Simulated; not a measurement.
CHO$_{2}$ (SMILES O=[C-]O), charge -1, singlet, at a GFN2-xTB geometry (a gas-phase anion, which may not be bound at this level).

The input:
Input:
```yaml
crystal:
  periodic: [false, false, false]
  atoms:
    - {symbol: O, position_ang: [-1.06017647, -0.42035133, -0.00039719]}
    - {symbol: C, position_ang: [0.00193940, 0.63730099, -0.02155352]}
    - {symbol: O, position_ang: [1.13549551, 0.10277181, 0.01219052]}
    - {symbol: H, position_ang: [-0.61418871, -1.28316976, 0.03497448]}
basis:
  gaussian:
    orbitals: aug-cc-pVDZ
total_charge: -1
magnetization: {spin_polarized: false}
correlation: {method: mp2}
```

What does this run give for the total energy, MP2 correlation energy?


The total energy is -188.7138 Eh and the MP2 correlation energy comes out as -0.5464 Eh.

A gas-phase anion may not be bound at this level; its values then depend on the basis.
